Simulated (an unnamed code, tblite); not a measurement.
Removing and adding an electron: the cluster B2C3 (the lowest singlet isomer of a short search). Total charge 0; singlet. Geometry: r2SCAN-D4/def2-SVP. The unnamed code, gas phase; energy differences of separate SCF runs; the oxidised species was run as a doublet alone; the reduced species was run as a doublet alone.

```csv
atom,x (Å),y (Å),z (Å)
B1,0.728,0.795,0.465
B2,-0.630,-0.087,0.986
C3,-1.120,-0.931,-0.034
C4,1.059,0.489,-0.873
C5,-0.037,-0.266,-0.545
```

The xTB rows come from tblite. The structure comes from a short search, and lower isomers may exist.

```tsv
level	−HOMO (eV)	vertical IE (eV)	−LUMO (eV)	vertical EA (eV)	HOMO–LUMO gap (eV)	IE − EA (eV)	remarks
GFN1-xTB	10.48	14.15	9.33	5.78	1.15	8.37	–
GFN2-xTB	9.52	13.97	8.44	4.04	1.08	9.93	–
PBE-D4/def2-TZVP	6.14	9.38	4.76	–	1.38	–	–
PBE-D4/def2-TZVPD	6.15	–	4.77	1.89	1.38	–	HOMO above zero (-1 doublet)
r2SCANh-D4/def2-TZVP	6.63	9.19	4.46	–	2.17	–	spin-contaminated (⟨S²⟩ 0.98) (+1 doublet)
ωB97X-V/def2-TZVP	9.19	9.16	2.04	–	7.15	–	spin-contaminated (⟨S²⟩ 1.05) (+1 doublet)
```

Estimate the rows for LDA (SPW92)/def2-TZVP, BLYP-D4/def2-TZVP, r2SCAN-D4/def2-TZVP, r2SCAN-D4/def2-TZVPD, B97M-V/def2-TZVP, PBE0-D4/def2-TZVPD.


```tsv
level	−HOMO (eV)	vertical IE (eV)	−LUMO (eV)	vertical EA (eV)	HOMO–LUMO gap (eV)	IE − EA (eV)	remarks
LDA (SPW92)/def2-TZVP	6.33	9.65	4.90	–	1.42	–	–
BLYP-D4/def2-TZVP	5.92	9.19	4.62	–	1.30	–	–
r2SCAN-D4/def2-TZVP	6.26	9.23	4.74	–	1.53	–	–
r2SCAN-D4/def2-TZVPD	6.27	–	4.74	1.99	1.53	–	HOMO above zero (-1 doublet)
B97M-V/def2-TZVP	6.16	9.12	4.67	–	1.50	–	–
PBE0-D4/def2-TZVPD	7.09	–	4.06	2.09	3.02	–	–
```

Relaxing the reduced species (r2SCAN-D4/def2-SVPD) changes its energy by -0.29 eV at PBE-D4/def2-TZVPD, so the adiabatic electron affinity to this nearest minimum is 2.19 eV. At PBE0-D4/def2-TZVPD it is 2.31 eV. The highest occupied level of the relaxed charge -1 doublet lies above zero (up to 0.39 eV). By energy differences its removal costs 2.19 eV (each at its own geometry, to the charge 0 singlet, at PBE-D4/def2-TZVPD); the vertical value is larger still, so the positive level points to self-interaction error.  Run but left out: HF/def2-TZVPP, MP2/def2-TZVPP, CCSD/def2-TZVPP, CCSD(T)/def2-TZVPP (flagged by the program: large difference); PBE0-D4/def2-TZVP (singlet: restricted singlet, unstable towards broken spin symmetry).   A HOMO above zero means that the electron is unbound at that level or that self-interaction error raises the level; the energy of removing that electron tells which. Raw xTB energy differences between charge states are shifted by several eV; the methods need an empirical correction for them.

Cost: 27 timed runs behind this (inputs of 5 atoms), on 1 to 2 threads of Arm Neoverse V1. Among them: BLYP-D4/def2-TZVP single point in the unnamed code (2 runs), 1.5 to 3.8 s each on 2 threads; PBE0-D4/def2-TZVPD single point in the unnamed code (2 runs), 2.4 to 6.5 s each on 2 threads; r2SCANh-D4/def2-TZVP single point in the unnamed code (2 runs), 3.3 to 13 s each on 2 threads; r2SCAN-D4/def2-TZVP single point in the unnamed code (2 runs), 3 to 14 s each on 2 threads; wB97X-V/def2-TZVP single point in the unnamed code (2 runs), 5.5 to 22 s each on 2 threads. Each time covers all that its run computed. The hosts were shared, so the times are rough. The unnamed code was a development build.
